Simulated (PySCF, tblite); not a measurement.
Isomers of C7H11NS2, one GFN2-xTB conformer each. Single-point energies are computed at PBE0/pcSseg-1 (PySCF, gas phase, no added dispersion term), electronic only.

Problem. Rank them by PBE0/pcSseg-1 energy, lowest first (kcal/mol).
A. `[CH3:1][CH2:2][CH2:3][NH:4][c:5]1[cH:6][s:7][cH:8][c:9]1[SH:10]` with C1–C2–C3–N4 -63°, C2–C3–N4–C5 179°, C3–N4–C5–C6 -18°, C8–C9–S10–H 1°
B. `[CH3:1][C@@H:2]([C:3]#[N:4])[C@@H:5]1[CH2:6][CH2:7][S:8][S:9][CH2:10]1` with C1–C2–C5–C6 -64°, C2–C5–C6–C7 172°, C5–C6–C7–S8 68°, C6–C7–S8–S9 -65°, C7–S8–S9–C10 60°

Solution. B (0.0), A (7.0).

As drawn, the lower has a C≡N group, which the higher lacks; the higher has an aromatic ring, an N–H bond and an S–H bond, which the lower lacks. GFN2-xTB itself gives, in the same order: 0.0, 2.8. Both levels put the same isomer lowest.

Problem. Which frontier levels, dipoles and rotational constants go with these structures?

Solution. 
| SMILES | HOMO (eV, PBE0/pcSseg-1) | LUMO (eV) | dipole (D) | A, B, C (MHz) |
| --- | --- | --- | --- | --- |
| C[C@@H](C#N)[C@@H]1CCSSC1 | -6.56 | -0.44 | 4.36 | 1769, 599.2, 575.2 |
| CCCNc1cscc1S | -5.69 | -0.15 | 1.14 | 1397, 594.6, 436.9 |

Problem. What happens when harmonic zero-point energies from GFN2-xTB frequencies are added?

Solution. 
```json
{"SMILES": "C[C@@H](C#N)[C@@H]1CCSSC1", "ZPE (kcal/mol)": "105.2", "electronic (kcal/mol)": "0.0", "with ZPE (kcal/mol)": "0.0"}
{"SMILES": "CCCNc1cscc1S", "ZPE (kcal/mol)": "102.5", "electronic (kcal/mol)": "7.0", "with ZPE (kcal/mol)": "4.4"}
```

The zero-point energies span 2.7 kcal/mol. The order is unchanged.

Wall time of the runs with 21 atoms in the input, where recorded: PBE0/pcSseg-1 NMR shielding in PySCF (2 runs), 58 to 95 s each. They ran on one thread of Intel Xeon at 2.7 GHz (where recorded). Each time covers all that its run computed. Some hosts were shared, so the times are rough.
